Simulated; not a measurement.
Results of a calculation; reference values are marked as such.
Cd III, configuration [Kr] 4d8 5s2 (not the ground configuration).

Code: a radial shooting solver on a logarithmic mesh with Libxc functionals. Model: scalar-relativistic Kohn-Sham, PBE, spin-polarised, spherical densities, finite nucleus; open shells are filled with parallel spins first (spin-orbit coupling, left out, can overturn this in heavy ions); Fermi nuclear charge, rms radius 4.6087 fm.

Energy parts (Ry):
total: -11185.45889
kinetic: 11639.22769
electron-nucleus: -26945.45550
Hartree: 4427.19487
exchange-correlation: -306.42595

Orbitals (lengths in bohr, moments of r in powers of bohr; <r^-3> diverges for s and p1/2):
| orbital | occ. | eigenvalue (Ry) | <r> | <r^-3> | <r^4> |
|---|---|---|---|---|---|
| 1s up | 1 | -1951.768 | 0.03040 | - | 4.065e-06 |
| 1s down | 1 | -1951.768 | 0.03040 | - | 4.065e-06 |
| 2s up | 1 | -291.7471 | 0.1317 | - | 0.0007174 |
| 2s down | 1 | -291.7134 | 0.1317 | - | 0.0007173 |
| 2p up | 3 | -262.0206 | 0.1149 | 4067 | 0.0005148 |
| 2p down | 3 | -261.9949 | 0.1149 | 4068 | 0.0005147 |
| 3s up | 1 | -56.22783 | 0.3583 | - | 0.03299 |
| 3s down | 1 | -56.21142 | 0.3583 | - | 0.03295 |
| 3p up | 3 | -46.47835 | 0.3570 | 736.2 | 0.03516 |
| 3p down | 3 | -46.45947 | 0.3570 | 736.1 | 0.03511 |
| 3d up | 5 | -31.22776 | 0.3346 | 100.9 | 0.03308 |
| 3d down | 5 | -31.19792 | 0.3346 | 100.9 | 0.03301 |
| 4s up | 1 | -10.02861 | 0.8725 | - | 1.103 |
| 4s down | 1 | -9.90304 | 0.8719 | - | 1.103 |
| 4p up | 3 | -7.13392 | 0.9462 | 128.4 | 1.618 |
| 4p down | 3 | -7.00628 | 0.9463 | 128.7 | 1.627 |
| 4d up | 5 | -2.93915 | 1.176 | 11.81 | 4.803 |
| 4d down | 3 | -2.81934 | 1.185 | 11.72 | 5.041 |
| 5s up | 1 | -1.84886 | 2.307 | - | 53.51 |
| 5s down | 1 | -1.80848 | 2.336 | - | 56.33 |
| 5p up | 0 | -1.27853 | 2.764 | 13.38 | 113.2 |
| 5p down | 0 | -1.25365 | 2.804 | 12.76 | 119.7 |

The highest occupied level is 5s down at -24.606 eV. The density falls to 0.001 e/bohr^3 at r = 3.80 bohr. The electron density at the nucleus is 1.638e+05 e/bohr^3 (large components only). Summed over all electrons, <r^2> = 35.80 bohr^2, which gives a Langevin (diamagnetic) susceptibility term of -28.4 x 10^-6 cm^3/mol.

Cost: the run behind this took 0.28 s of wall time on one thread (processor not recorded).
